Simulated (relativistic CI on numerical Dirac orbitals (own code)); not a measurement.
# Fr⁴²⁺: computed level list

These numbers are calculated, not measured: Dirac-Coulomb-Breit CI, separate exchange-only KLI orbitals for each configuration, QED by a radiative potential, unscaled Slater integrals (own radial code, finite nucleus).

CI space (outside the closed core [Ar] 3d10): 4s2.4p6.4d9, 4s2.4p6.4d8.4f, 4s2.4p5.4d10, 4s.4p6.4d10, 4s2.4p5.4d9.4f, 4s.4p6.4d9.4f, 4s2.4p6.4d8.5s, 4s2.4p6.4d7.4f.5s, 4s2.4p6.4d8.5p, 4s2.4p5.4d9.5s, 4s2.4p6.4d8.5f, 4s2.4p6.4d7.5s.5p, 4p6.4d10.4f, 4s2.4p5.4d9.5d, 4s.4p6.4d9.5s, 4s2.4p6.4d8.6p, 4p6.4d10.5p, 4p6.4d9.4f2, 4p6.4d8.4f3, 4p5.4d10.4f2, 4p5.4d9.4f3, 4p6.4d8.4f2.5s, 4p6.4d10.5s, 4p5.4d10.4f.5s, 4p6.4d9.5s2, 4p6.4d8.4f.5s2, 4p5.4d10.5s2, 4p5.4d9.4f.5s2. Double excitations out of closed p, d and f shells are left out; levels of such configurations are missing from the list, as are those of other unlisted configurations, and high levels can miss mixing partners. These lack a partner that the ground configuration has and come out too high: 4s2.4p6.4d8.5p, 4s2.4p5.4d9.5s, 4s2.4p6.4d8.5f, 4s2.4p5.4d9.5d, 4s2.4p6.4d8.6p.

The lowest level is 4s2.4p6.4d9 2D_5/2, with 100 % of that term; Hund's rules for 4s2.4p6.4d9 give 2D with J = 5/2, in agreement.

| No. | Configuration | Term | J | E (cm⁻¹) | % | Next component (%) | Landé g | Lifetime (s) |
| --- | --- | --- | --- | --- | --- | --- | --- | --- |
| 1 | 4s2.4p6.4d9 | 2D | 5/2 | 0 | 100 |  | 1.194 |  |
| 2 | 4s2.4p6.4d9 | 2D | 3/2 | 328042 | 100 |  | 0.793 | 1.76e-06 |
| 3 | 4s2.4p6.4d8.4f | 4P° | 3/2 | 2049706 | 26 | 23 4s2.4p5.4d10 2P° | 1.452 | 1.22e-10 |
| 4 | 4s2.4p6.4d8.4f | 4F° | 5/2 | 2051261 | 28 | 27 2F° | 1.136 | 1.46e-09 |
| 5 | 4s2.4p6.4d8.4f | 4F° | 7/2 | 2067697 | 45 | 17 4D° | 1.177 | 4.53e-08 |
| 6 | 4s2.4p6.4d8.4f | 2I° | 13/2 | 2095546 | 43 | 34 4I° | 1.070 |  |
| 7 | 4s2.4p6.4d8.4f | 2F° | 5/2 | 2100960 | 37 | 20 4D° | 1.121 | 6.54e-10 |
| 8 | 4s2.4p6.4d8.4f | 4G° | 9/2 | 2101472 | 36 | 24 4F° | 1.136 | 1.20e-04 |
| 9 | 4s2.4p5.4d10 | 2P° | 3/2 | 2110725 | 45 | 17 4s2.4p6.4d8.4f 2P° | 1.246 | 2.01e-11 |
| 10 | 4s2.4p6.4d8.4f | 4H° | 11/2 | 2116743 | 40 | 25 2H° | 1.108 | 7.43e-03 |
| 11 | 4s2.4p6.4d8.4f | 2G° | 7/2 | 2135510 | 31 | 23 4F° | 1.104 | 1.86e-09 |
| 12 | 4s2.4p6.4d8.4f | 2D° | 3/2 | 2142530 | 48 | 19 4D° | 0.936 | 2.85e-10 |
| 13 | 4s2.4p6.4d8.4f | 2H° | 9/2 | 2162883 | 38 | 22 2G° | 1.039 | 4.48e-05 |
| 14 | 4s2.4p6.4d8.4f | 4I° | 15/2 | 2163276 | 84 | 16 2K° | 1.174 | 2.49e-04 |
| 15 | 4s2.4p6.4d8.4f | 2P° | 1/2 | 2164698 | 45 | 30 2S° | 1.253 | 9.76e-10 |
| 16 | 4s2.4p6.4d8.4f | 2P° | 1/2 | 2172340 | 52 | 43 4D° | 0.451 | 3.09e-09 |
| 17 | 4s2.4p6.4d8.4f | 2G° | 9/2 | 2173091 | 53 | 23 4F° | 1.127 | 9.01e-06 |
| 18 | 4s2.4p6.4d8.4f | 4H° | 13/2 | 2184946 | 70 | 27 2I° | 1.177 | 1.89e-04 |
| 19 | 4s2.4p6.4d8.4f | 2F° | 7/2 | 2205061 | 46 | 23 2G° | 1.113 | 1.25e-09 |
| 20 | 4s2.4p6.4d8.4f | 2H° | 11/2 | 2210724 | 45 | 44 4G° | 1.152 | 7.44e-05 |
| 21 | 4s2.4p6.4d8.4f | 2F° | 5/2 | 2227076 | 40 | 19 2D° | 1.001 | 5.88e-09 |
| 22 | 4s2.4p6.4d8.4f | 2G° | 9/2 | 2248072 | 44 | 36 4F° | 1.143 | 5.23e-05 |
| 23 | 4s2.4p6.4d8.4f | 4G° | 11/2 | 2270573 | 48 | 41 2H° | 1.156 | 5.09e-05 |
| 24 | 4s2.4p6.4d8.4f | 2D° | 3/2 | 2274972 | 21 | 19 2P° | 1.337 | 4.61e-12 |
| 25 | 4s2.4p6.4d8.4f | 2D° | 5/2 | 2277234 | 35 | 32 2F° | 1.028 | 3.38e-10 |
| 26 | 4s2.4p6.4d8.4f | 2P° | 3/2 | 2285924 | 37 | 31 2D° | 1.180 | 2.03e-10 |
| 27 | 4s2.4p6.4d8.4f | 4G° | 7/2 | 2298166 | 33 | 24 2G° | 1.063 | 4.32e-12 |
| 28 | 4s2.4p6.4d8.4f | 4F° | 5/2 | 2307756 | 26 | 22 2F° | 1.104 | 3.88e-12 |
| 29 | 4s2.4p6.4d8.4f | 2F° | 7/2 | 2339697 | 46 | 25 4D° | 1.153 | 4.04e-10 |
| 30 | 4s2.4p6.4d8.4f | 4F° | 3/2 | 2359439 | 78 | 15 2D° | 0.522 | 3.31e-09 |
| 31 | 4s2.4p6.4d8.4f | 4D° | 1/2 | 2386985 | 46 | 29 4P° | 1.138 | 1.01e-08 |
| 32 | 4s2.4p6.4d8.4f | 4F° | 5/2 | 2391782 | 38 | 26 4G° | 0.897 | 1.74e-10 |
| 33 | 4s2.4p6.4d8.4f | 4D° | 3/2 | 2411150 | 39 | 30 2P° | 1.086 | 1.20e-10 |
| 34 | 4s2.4p6.4d8.4f | 4I° | 11/2 | 2411469 | 61 | 23 2I° | 0.970 | 1.45e-06 |
| 35 | 4s2.4p6.4d8.4f | 4H° | 9/2 | 2416672 | 45 | 35 2G° | 1.018 | 1.48e-06 |
| 36 | 4s2.4p6.4d8.4f | 4H° | 7/2 | 2422804 | 32 | 22 4G° | 0.928 | 1.54e-10 |
| 37 | 4s2.4p6.4d8.4f | 2K° | 13/2 | 2435096 | 79 | 11 2I° | 0.961 | 5.31e-06 |
| 38 | 4s2.4p6.4d8.4f | 2G° | 9/2 | 2451955 | 34 | 23 4I° | 0.998 | 2.65e-06 |
| 39 | 4s2.4p6.4d8.4f | 2D° | 5/2 | 2453559 | 42 | 26 4F° | 1.068 | 8.30e-10 |
| 40 | 4s2.4p6.4d8.4f | 4D° | 1/2 | 2460197 | 57 | 34 4P° | 0.977 | 6.03e-10 |
| 41 | 4s2.4p6.4d8.4f | 2F° | 7/2 | 2472518 | 49 | 25 2G° | 1.091 | 9.73e-11 |
| 42 | 4s2.4p6.4d8.4f | 4F° | 9/2 | 2476675 | 41 | 38 4G° | 1.197 | 2.22e-06 |
| 43 | 4s2.4p6.4d8.4f | 2P° | 1/2 | 2490363 | 37 | 36 2S° | 1.296 | 1.01e-10 |
| 44 | 4s2.4p6.4d8.4f | 4I° | 13/2 | 2493476 | 54 | 31 2I° | 1.110 | 1.30e-06 |
| 45 | 4s2.4p6.4d8.4f | 4D° | 3/2 | 2496649 | 42 | 26 2P° | 1.126 | 7.65e-11 |
| 46 | 4s2.4p6.4d8.4f | 2G° | 7/2 | 2497610 | 31 | 26 4F° | 1.048 | 8.03e-10 |
| 47 | 4s2.4p6.4d8.4f | 2D° | 5/2 | 2504553 | 26 | 21 2F° | 1.098 | 5.95e-11 |
| 48 | 4s2.4p6.4d8.4f | 4F° | 3/2 | 2505845 | 28 | 23 4D° | 1.041 | 2.34e-09 |
| 49 | 4s2.4p6.4d8.4f | 4H° | 11/2 | 2507784 | 52 | 19 4G° | 1.115 | 1.58e-06 |
| 50 | 4s2.4p6.4d8.4f | 2K° | 15/2 | 2520563 | 84 | 16 4I° | 1.082 | 4.76e-06 |
| 51 | 4s2.4p6.4d8.4f | 4D° | 5/2 | 2523358 | 46 | 24 4G° | 1.141 | 2.04e-09 |
| 52 | 4s2.4p6.4d8.4f | 4G° | 7/2 | 2524895 | 47 | 25 2G° | 1.009 | 2.66e-10 |
| 53 | 4s2.4p6.4d8.4f | 2I° | 11/2 | 2525693 | 61 | 31 2H° | 0.995 | 3.10e-06 |
| 54 | 4s2.4p6.4d8.4f | 2H° | 9/2 | 2530354 | 36 | 23 2G° | 0.993 | 2.37e-06 |
| 55 | 4s2.4p6.4d8.4f | 2G° | 7/2 | 2537483 | 38 | 30 4F° | 1.085 | 1.26e-09 |
| 56 | 4s2.4p6.4d8.4f | 2F° | 5/2 | 2542103 | 57 | 19 2D° | 1.003 | 2.14e-10 |
| 57 | 4s2.4p6.4d8.4f | 4G° | 11/2 | 2547978 | 40 | 31 2I° | 1.100 | 2.14e-06 |
| 58 | 4s2.4p6.4d8.4f | 2H° | 9/2 | 2557632 | 45 | 27 2G° | 1.066 | 2.09e-06 |
| 59 | 4s2.4p6.4d8.4f | 2D° | 3/2 | 2584419 | 59 | 19 4P° | 1.203 | 2.64e-10 |
| 60 | 4s2.4p6.4d8.4f | 4G° | 9/2 | 2600132 | 53 | 36 2G° | 1.151 | 1.82e-06 |
| 61 | 4s2.4p6.4d8.4f | 4D° | 7/2 | 2604624 | 45 | 24 2F° | 1.194 | 2.70e-07 |
| 62 | 4s2.4p6.4d8.4f | 2I° | 13/2 | 2605382 | 88 | 8 4H° | 1.080 | 3.74e-06 |
| 63 | 4s2.4p6.4d8.4f | 2D° | 5/2 | 2616615 | 54 | 19 4D° | 1.101 | 8.03e-11 |
| 64 | 4s2.4p6.4d8.4f | 2G° | 9/2 | 2618185 | 61 | 33 2H° | 1.043 | 3.93e-06 |
| 65 | 4s2.4p6.4d8.4f | 2G° | 7/2 | 2619060 | 50 | 30 2F° | 1.025 | 3.74e-09 |
| 66 | 4s2.4p6.4d8.4f | 2H° | 11/2 | 2620727 | 71 | 14 2I° | 1.083 | 3.82e-06 |
| 67 | 4s2.4p6.4d8.4f | 2F° | 5/2 | 2634207 | 38 | 36 4G° | 0.814 | 3.71e-12 |
| 68 | 4s2.4p6.4d8.4f | 2D° | 3/2 | 2674732 | 39 | 32 4F° | 0.799 | 2.56e-12 |
| 69 | 4s2.4p6.4d8.4f | 2P° | 1/2 | 2685269 | 60 | 23 4D° | 0.774 | 1.89e-12 |
| 70 | 4s2.4p6.4d8.4f | 2G° | 7/2 | 2749293 | 49 | 33 4H° | 0.857 | 1.87e-09 |

Energies count from the lowest computed level; ° marks odd parity; lifetimes are radiative, by E1, M1, E2, M2, E3 decay to levels of this space only; some are left blank where a channel outside the calculation adds to the decay or the decay crosses a small, uncertain gap.

The mean weight of the leading LS term, summed over parents, in these 70 levels is 48 %, and that of the leading jj configuration (from the same eigenvectors) 84 %, so jj coupling describes them better and the LS labels are nominal.

At this charge energies of transitions that change n are usually good to better than 1 %, and those within a shell (Δn = 0) to a few per cent.

LS names give the leading component of a level, which can be under half, so a name can repeat, a term be missing and a line seem to break the LS rules.

Time and hardware: the run behind this took 8.2 s (wall time) on one thread of Arm Neoverse V1. The host was shared, so the time is rough.
